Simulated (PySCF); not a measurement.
## Input and output

[TmF3(H2O)]− (singlet in the valence; each metal's 4f electrons, 13 of them, lie in its core potential, out of spins and levels). PySCF 2.14.0, RKS PBE0, Tm lcecp-0-SVP with ECP59, F def2-SVP, O def2-SVP, H def2-SVP; non-relativistic Hamiltonian with scalar-relativistic core potentials where named; density fitting; no spin-orbit coupling. The geometry is an unrelaxed template.

```python
mol = gto.M(atom='''
Tm     0.00000     0.00000     0.00000
F      1.26610     1.26610     1.26610
F     -1.26610    -1.26610     1.26610
F      1.26610    -1.26610    -1.26610
O     -1.48380     1.48380    -1.48380
H     -1.82440     2.36890    -1.28000
H     -1.82440     1.28000    -2.36890''',
    basis={'Tm': 'lcecp-0-SVP', 'F': 'def2-SVP', 'O': 'def2-SVP', 'H': 'def2-SVP'},
    ecp={'Tm': 'lcecp-0-SVP'},
    charge=-1, spin=0)
mf = dft.RKS(mol, xc='PBE0')
mf.grids.atom_grid = (50, 194)  # f atoms: unpruned, at least (60, 302)
mf = mf.density_fit()  # fitting sets: Tm AutoAux, F def2-universal-JKFIT, O def2-universal-JKFIT, H def2-universal-JKFIT
mf.conv_tol = 1e-08; mf.max_cycle = 55
mf.kernel(dm0)  # dm0: free metal ions and neutral atoms
```

Run from Python with OMP_NUM_THREADS=2; the lines above give its settings. Where DIIS fails, smearing, a level shift and second-order steps follow.
It took 2.8 s on 2 threads of Arm Neoverse V1, on a shared host, peak memory 0.54 GiB.

The 4f levels lie in the core potential and are missing.

Question: What are the Mulliken charges and spins?

Answer: 
```csv
atom,charge (e),spin (e)
Tm1,0.660,0.000
F2,-0.592,0.000
F3,-0.594,0.000
F4,-0.592,0.000
O5,-0.266,0.000
H6,0.192,0.000
H7,0.192,0.000
```
The spin of the 4f electrons in the core isn't counted.

An lcecp potential fixes the number of 4f electrons, so in runs with it no electron can move into or out of that shell.
